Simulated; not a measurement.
Basis sets compared for CdMe(SeMe) (C2H6CdSe). Charge 0, multiplicity 1. Geometry PBE-D4/def2-SVP. The program on 4 threads of Intel Xeon on a shared host; times are rough, and most runs start from earlier orbitals.

```xyz
10

Cd    0.131    0.808    0.539
C    -0.870    2.570   -0.104
H    -1.966    2.420   -0.065
H    -0.574    2.817   -1.143
H    -0.599    3.417    0.557
Se    1.317   -1.238    1.317
C     0.712   -2.504   -0.089
H    -0.386   -2.627   -0.079
H     1.182   -3.475    0.158
H     1.053   -2.188   -1.092
```

In the def2 sets Cd takes a core potential; there is no spin–orbit coupling.

Binding counts from free atoms (Cd singlet, C triplet, H doublet, Se triplet) in the same basis, without a counterpoise term.

```csv
level,functions,energy (Eh),HOMO (eV),LUMO (eV),binding per atom (eV),wall time
PBE-D4/def2-SVP,121,-2648.3018,-4.90,-1.36,3.35,2.5 s
PBE0-D4/def2-SVP,121,-2648.3867,-6.01,-0.67,3.32,6 s
```

(1) Estimate the rows for PBE-D4/def2-TZVP, PBE0-D4/def2-TZVP.

## Answers

(1) 
| level | functions | energy (Eh) | HOMO (eV) | LUMO (eV) | binding per atom (eV) | wall time |
| --- | --- | --- | --- | --- | --- | --- |
| PBE-D4/def2-TZVP | 186 | -2648.7288 | -5.04 | -1.49 | 3.33 | 3 s |
| PBE0-D4/def2-TZVP | 186 | -2648.8087 | -6.12 | -0.77 | 3.30 | 5.5 s |
